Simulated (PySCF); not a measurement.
bromine (Br₂), singlet, geometry from GFN2-xTB.

The PySCF input:
```python
from pyscf import gto, scf, dft

mol = gto.Mole()
mol.atom = '''
    Br   -0.00000000   -0.00000000   -1.14062493
    Br    0.00000000    0.00000000    1.14062493
'''
mol.basis = 'pc-1'
mol.verbose = 3
mol.build()

mf = dft.RKS(mol)
mf.xc = 'b3lyp'
mf = mf.density_fit(auxbasis='def2-universal-jkfit')
mf.kernel()
mf.analyze()
```

Question: Predict the nuclear repulsion energy from DF-B3LYP/pc-1 (PySCF).

Answer: 284.1609 Eh

Question: What number of basis functions does DF-B3LYP/pc-1 give?

Answer: 54

Question: Predict the HOMO energy from DF-B3LYP/pc-1.

Answer: -7.77 eV

Question: What dipole moment does DF-B3LYP/pc-1 give?

Answer: 0.00 D

Question: Estimate the total energy that DF-B3LYP/pc-1 returns for this input.

Answer: -5148.1882 Eh
